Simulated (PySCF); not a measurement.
C₄H₁₀Be, charge -1, doublet, geometry from GFN2-xTB of the parent state (such geometries of metal compounds can be far from the true shape) (a state made from the parent by changing its charge; the spin is typed, not shown lowest) (a gas-phase anion, whose extra electron is not bound at this level).

The PySCF input:
```python
from pyscf import gto, scf

mol = gto.Mole()
mol.atom = '''
    Be   -0.090810    0.018725    0.200271
    C     1.320707   -0.711486    0.897724
    C     1.442516   -2.219689    0.603341
    H     1.375297   -0.608689    1.987489
    H     2.259150   -0.258076    0.558255
    H     1.493977   -2.408348   -0.466839
    H     0.588062   -2.766292    0.996696
    H     2.343121   -2.634096    1.059331
    C    -1.494221    0.747264   -0.515060
    C    -1.249628    2.179915   -1.028732
    H    -2.351340    0.809948    0.165053
    H    -1.893025    0.182582   -1.365698
    H    -0.471278    2.197469   -1.788595
    H    -0.940106    2.838883   -0.220306
    H    -2.156861    2.595690   -1.470105
'''
mol.basis = 'sto-3g'
mol.charge = -1
mol.spin = 1
mol.verbose = 4
mol.build()

mf = scf.ROHF(mol)
mf.kernel()
```

Give the total energy at the level PySCF with HF/STO-3G.

-169.6671 Eh

What is the computed nuclear repulsion energy (HF/STO-3G)?

138.3440 Eh

Estimate the Mulliken (on the basis functions themselves) charges in atom order that HF/STO-3G returns for this input.

Be1 -0.32, C2 -0.16, C3 -0.16, H4 -0.02, H5 -0.02, H6 0.02, H7 0.02, H8 -0.01, C9 -0.16, C10 -0.16, H11 -0.02, H12 -0.02, H13 0.02, H14 0.02, H15 -0.01

What is the computed number of basis functions (HF/STO-3G)?

35

The singly occupied level lies at +0.41 Eh, well above zero: only the small basis holds the extra electron on the molecule, so the energy and charges depend strongly on the basis and don't describe a stable anion.

These values belong to the state on which the SCF converged, which isn't shown to be the lowest.
